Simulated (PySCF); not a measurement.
Predicted microwave data (CAM-B3LYP/def2-SVPD in PySCF (dipole) on a GFN2-xTB geometry, gas phase) for one isomer of C4H5F3:

| Quantity | Value |
| --- | --- |
| Rotational constants | A = 4478, B = 2136, C = 2013 MHz |
| Dipole components | \|μa\| = 2.69 D, \|μb\| = 0.00 D, \|μc\| = 0.74 D |
| Inertial defect | -98.41 u·Å² |
| κ | -0.90 |

**Question.** Which candidate fits, each taken in the one conformer that was computed?
A. `[CH2:1]=[CH:2][CH2:3][C:4]([F:5])([F:6])[F:7]` with C1–C2–C3–C4 123°
B. `FC(F)(F)C1CC1`

**Answer.** B. It is FC(F)(F)C1CC1, a near-prolate asymmetric top, point group Cs. The candidates at the same level (rigid rotor, commonest isotopes):

| SMILES | A (MHz) | B (MHz) | C (MHz) | μa (D) | μb (D) | μc (D) | Δ (u·Å²) | point group | rotor |
| --- | --- | --- | --- | --- | --- | --- | --- | --- | --- |
| C=CCC(F)(F)F | 5005 | 1669 | 1649 | 2.14 | 0.15 | 1.23 | -97.36 | C1 | near-prolate asymmetric top |
| FC(F)(F)C1CC1 | 4478 | 2136 | 2013 | 2.69 | 0.00 | 0.74 | -98.41 | Cs | near-prolate asymmetric top |

`C=CCC(F)(F)F` has B 22 % too low. In the right answer the mirror of this Cs structure is the ac plane, so μb vanishes by symmetry. No structure here is proved a minimum.

Time and hardware: of two timed runs behind this (TDDFT CAM-B3LYP/def2-SVPD; inputs of 12 atoms), the shorter needed 31 s of wall time and the longer 33 s, on one thread (processor not recorded).
